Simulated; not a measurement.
```yaml
crystal:
  periodic: [false, false, false]
  atoms:
    - {symbol: Re, position_ang: [-0.000004, 0.000003, 0.000004]}
    - {symbol: O, position_ang: [0.019816, -0.033707, 3.272252]}
    - {symbol: O, position_ang: [3.078650, 0.019644, -1.109349]}
    - {symbol: O, position_ang: [-1.556355, 2.678858, -1.053876]}
    - {symbol: O, position_ang: [-1.542125, -2.664779, -1.109012]}
basis:
  gaussian: {orbitals: x2c-TZVPPall}
total_charge: -1
hamiltonian: {xc: {name: B3LYP}, dispersion: d4}
scf: {lower_state_search: off}
```

```sh
$ dft run in.yaml --threads 4 --pin off --events-out ev --progress --plain --max-ram 3916MiB
```

Output, abridged:

```
Functional definition: B3LYP
1598 factors; their error is unknown
mean field evaluation 1: about -462321.4460 eV, gradient 1.9e2 eV
mean field evaluation 2: about -458559.9614 eV, gradient 1.1e3 eV
mean field evaluation 4: about -461154.5387 eV, gradient 6.5e2 eV
mean field evaluation 8: about -462496.0473 eV, gradient 8.4e0 eV
mean field evaluation 16: about -462496.6665 eV, gradient 2.9e-6 eV
mean field -462496.66648046 eV, -16996.4390016568 hartree, gradient 2.9e-6 eV, S^2 0.000000; 0 other end points of the search recorded, 0 dependent functions left out
reference -462496.66678381 eV, -16996.4390128048 hartree; 54, 54 occupied and 167, 167 virtual orbitals, 1598 factors
Total energy: -462496.82427752 eV, -16996.4448005918 hartree
Relativity: scalar
Checks for a lower state left out: stability, starts, cluster_reference, orbital_swaps, neighbouring_geometries, increment
```

Something in this input is off. What?

The coordinates are in bohr but typed as ångström. Self-consistency was reached. The result belongs to that input, not to the species as meant. The highest occupied level of an anion often lies above zero with these methods, and sets without diffuse functions describe the outer electron poorly.

Timing: the run behind this (5 atoms in its input) needed 2.3 s on 4 threads of AMD EPYC 9R45. The host was shared, and the program was a development build.
